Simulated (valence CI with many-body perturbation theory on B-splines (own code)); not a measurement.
Db LXIV: fill in the table

Level of theory: configuration interaction combined with many-body perturbation theory (CI+MBPT): six valence electrons over a frozen Dirac-Fock core [Kr], a basis of 7 s, 7 p, 8 d, 6 f, 4 g, 1 h functions for each j, with the one-electron correlation potential Σ1, the two-electron term Σ2, the three-electron term Σ3, Breit, model QED; selected CI, second order for the rest, scaled by the run's own slope (own B-spline code, finite nucleus).

The last digits are not significant, and no measured levels were compared; by estimate large intervals hold to a few tenths of a per cent, small ones and those within an open d or f shell to about a per cent. Among the levels kept, up to 610 cm⁻¹ of a level comes from second order outside the variational space, and about a tenth of that is noise between levels of different J, which matters for small intervals. The list stops below the first excitations out of the core. Only levels of the ground parity were solved; by the run's estimate the other parity begins above the list, which can be wrong where configurations are misplaced.

```tsv
Level	E (eV)
(4d3/2^4 4d5/2^2) J=4	0.00
(4d3/2^4 4d5/2^2) J=2	5.00
(4d3/2^4 4d5/2^2) J=0	?
(4d3/2^3 4d5/2^3) J=3 [a]	?
(4d3/2^3 4d5/2^3) J=4 [a]	107.53
(4d3/2^3 4d5/2^3) J=1 [a]	110.42
(4d3/2^3 4d5/2^3) J=5	112.87
(4d3/2^3 4d5/2^3) J=6	?
(4d3/2^3 4d5/2^3) J=2 [a]	117.23
(4d3/2^3 4d5/2^3) J=3 [b]	118.38
(4d3/2^3 4d5/2^3) J=0	123.05
(4d3/2^3 4d5/2^3) J=1 [b]	127.16
(4d3/2^3 4d5/2^3) J=4 [b]	127.56
(4d3/2^3 4d5/2^3) J=3 [c]	128.09
(4d3/2^3 4d5/2^3) J=2 [b]	128.34
(4d3/2^2 4d5/2^4) J=2	?
(4d3/2^2 4d5/2^4) J=0	219.43
(4d3/2^2 4d5/2^4) J=4	221.71
(4d3/2^2 4d5/2^4) J=3 [a]	?
(4d3/2^2 4d5/2^4) J=5	?
```

Levels are named by their leading jj configuration (3d3/2^4 stands for four electrons in 3d with j = 3/2), which in mixed levels can hold well under half, so a name can repeat and another be missing. Letters in brackets count levels of one name in rising energy.

Problem. The levels stand in rising order. What does the calculation give for the missing energies?

Solution. (4d3/2^4 4d5/2^2) J=0 17.87; (4d3/2^3 4d5/2^3) J=3 [a] 107.26; (4d3/2^3 4d5/2^3) J=6 113.24; (4d3/2^2 4d5/2^4) J=2 217.92; (4d3/2^2 4d5/2^4) J=3 [a] 223.07; (4d3/2^2 4d5/2^4) J=5 224.76.

The calculation behind this took 16 min on one thread of Intel Xeon at 2.3 GHz. The host was shared, so the time is rough.
